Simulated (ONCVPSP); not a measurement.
## Plane-wave convergence, ONCV potential for Ru

Ru, optimised norm-conserving Vanderbilt (ONCV), made with ONCVPSP 4.0.1 (PBE, scalar-relativistic). Core [Ar] 3d10 4s2, reference 4p6 4d7 5s1. Waves: 5s: rc 2.20 bohr, ncon 4, nbas 9, qcut 2.4 1/bohr, 3 projectors, debl 3.2 Ha; 4p: rc 1.90 bohr, ncon 5, nbas 9, qcut 8.3 1/bohr, 2 projectors, debl 3.4 Ha; 4d: rc 1.95 bohr, ncon 4, nbas 8, qcut 7.2 1/bohr, 3 projectors, debl 1.5 Ha. Local part: polynomial inside 1.45 bohr (lpopt 5, dvloc0 4 Ha). Core correction: Teter function fitted to the true core (icmod 2), fcfact 0.25.

Task: For each optimised wave give the share of its norm inside rc, the residual kinetic energy above qcut (Ha) and the cutoffs (Ha) for errors of 10, 1, 0.1 and 0.01 mHa per electron.

Result:

```csv
wave,norm inside rc,residual KE,10 mHa,1 mHa,0.1 mHa,0.01 mHa
5s,0.166,1.4e-03,1.8,3.1,11.4,32.8
s projector 2,0.138,3.2e-01,10.1,30.2,61.5,80.2
s projector 3,0.139,1.0e+00,70.1,81.8,102.0,147.3
4p,0.952,2.4e-07,11.2,14.2,21.2,28.1
p projector 2,0.159,7.5e-07,10.7,14.0,24.0,29.6
4d,0.702,7.8e-06,15.7,19.6,22.6,26.5
d projector 2,0.090,1.4e-05,15.1,19.6,23.1,27.2
d projector 3,0.187,9.7e-05,18.3,22.4,25.9,36.9
```

The occupied waves need 20 Ha and 23 Ha for 1 and 0.1 mHa. The cutoffs count occupied waves only; projector 3 of the s channel, the hardest unoccupied one, needs 82 Ha at the loose tolerance.

The ONCVPSP run behind this took 6.2 s (wall time) on one thread (processor not recorded).
